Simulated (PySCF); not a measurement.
Compound: RuO4(py), C₅H₅NO₄Ru (singlet state).
Bonds: Ru1–O2, Ru1–N3, Ru1–O14, Ru1–O15, Ru1–O16, N3–C4, N3–C8, C4–C5, C5–C6, C6–C7, C7–C8. Hydrogens: H9 on C4; H10 on C5; H11 on C6; H12 on C7; H13 on C8.

Theory: PySCF, PBE0-D3(BJ)/def2-SVP geometry optimisation, gas phase, def2 core potentials past Kr.

(1) List the bond lengths, angles and torsions at this level.

## Answers

(1) 
```tsv
bond	length (Å)
Ru1–O2	1.668
Ru1–N3	2.573
Ru1–O14, Ru1–O15, Ru1–O16	1.673
N3–C4, N3–C8	1.330
C4–C5, C7–C8	1.392
C4–H9, C8–H13	1.095
C5–C6, C6–C7	1.393
C5–H10, C7–H12	1.091
C6–H11	1.093
```

Bonds in one row agree within 0.01 Å and their mean is given. A selection of angles:
```tsv
angle	degrees
O2–Ru1–N3	179.3
O2–Ru1–O14	104.0
N3–Ru1–O14	75.7
O14–Ru1–O15	113.8
O14–Ru1–O16	115.2
Ru1–N3–C4	120.1
C4–N3–C8	119.6
N3–C4–C5	122.2
C4–C5–C6	118.4
C5–C6–C7	119.0
```

Dihedral angles: Ru1–N3–C4–C5 176° (antiperiplanar); Ru1–N3–C8–C7 -176° (antiperiplanar); N3–C4–C5–C6 0° (synperiplanar); C4–C5–C6–C7 0° (synperiplanar); C5–C6–C7–C8 0° (synperiplanar); C6–C7–C8–N3 0° (synperiplanar). The mirror-image conformer, all signs reversed, is as good.

Ru1 (ruthenium bonded to N and 4 O) is trigonal bipyramidal (τ5 = (β − α)/60° = 1.07 from the two widest angles, 179.3° and 115.2° (0 for a square pyramid, 1 for a trigonal bipyramid)). N3 (nitrogen bonded to 2 C and Ru) is planar (angles 120.1°, 120.1° and 119.6°, sum 359.9°, 0.03 Å off the plane of its three neighbours). All 4 C–C bonds measure 1.392 to 1.393 Å. Of the pairs four or more bonds apart, H13···O14 is among the closest relative to their van der Waals radii: 2.42 Å, 89 % of the sum of Bondi's values.

Point group: near Cs, missed by 0.09 Å at most; the miss may be what the optimiser left on a soft mode. No frequency check.

Hardware: an Intel Xeon Platinum 8375C at 2.90 GHz with one thread, shared host. Cost: 5.7 min wall, 0.94 GiB resident at most. That covers the optimisation of the geometry.
